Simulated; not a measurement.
Gas-phase electronic energies from the program, PBE0-D4/def2-TZVP geometries. CCSD(T)/CBS adds triple-zeta CCSD(T) − MP2 to the extrapolated MP2 energy (def2 sets, frozen cores). This one scheme is used for every species. DFT in def2-TZVPP. HSE06 is defined as in plane-wave codes. For Ga outer-core shells are correlated without core-valence functions, which leaves a few kJ/mol of doubt a bond. Scalar relativity is left out up to krypton. One conformer a species, not always the lowest.

`P[SiH2]CCl` + `[GaH3]` → `P[SiH2][GaH2]` + `CCl`  (formal exchange of groups at the Si–C bond)

(1) Is it downhill or uphill in electronic energy at CCSD(T)/CBS, and by how much? (An estimate is asked.)

(2) What do these levels give: BHLYP-D4, PBE-QIDH, PBE, PBE0, r2SCANh, HSE06, CAM-B3LYP, CCSD(T)/def2-SVP, HF/def2-TZVPP, MP2/def2-TZVPP, CCSD/def2-TZVPP, SCS-MP2/def2-QZVPP? (Estimate.)

Largest T1 diagnostic among the species: 0.014.

Results:

(1) Computed: Downhill: ΔE = -29.3 kJ/mol.

(2) Computed: BHLYP-D4 -29.2, PBE-QIDH -30.4, PBE -39.4, PBE0 -37.4, r2SCANh -31.6, HSE06 -37.5, CAM-B3LYP -27.0, CCSD(T)/def2-SVP -26.8, HF/def2-TZVPP -28.2, MP2/def2-TZVPP -23.5, CCSD/def2-TZVPP -29.2, SCS-MP2/def2-QZVPP -23.9 kJ/mol.

Leaving LDA and LC-ωPBE aside and taking each functional with its dispersion term where it has one, the values, not all of them listed here, spread over 14.5 kJ/mol, from PBE-D4 to ωB97M-V. LDA lies +10.5 kJ/mol from PBE without D4. The D4 term adds +4.1 kJ/mol with B3LYP and +2.3 kJ/mol with PBE0; it sums over pairs of atoms, weighted by their polarisabilities, and B3LYP, whose exchange is more repulsive, gets the larger term.

B3LYP here is the variant with VWN-RPA as its local correlation; programs differ in this.

Wall times of runs on species here (4 to 10 atoms): CCSD(T)/def2-SVP single point (4 runs), 0.45 to 4 s each; PBE0-D4/def2-TZVPP single point (4 runs), 0.75 to 5 s each; LC-wPBE/def2-TZVPP single point (2 runs), 3.4 to 4.2 s each; PBE0-D4/def2-TZVP relaxation (4 runs), 2.3 s to 2.4 min each; CCSD(T)/def2-QZVPP single point (2 runs), 28 to 29 s each; PBE0-D4/def2-TZVP vibrational analysis (4 runs), 14 s to 3.4 min each. They ran on 2 threads of Arm Neoverse V1 or Arm Neoverse V2 (where recorded). Some hosts were shared, and the program was a development build.
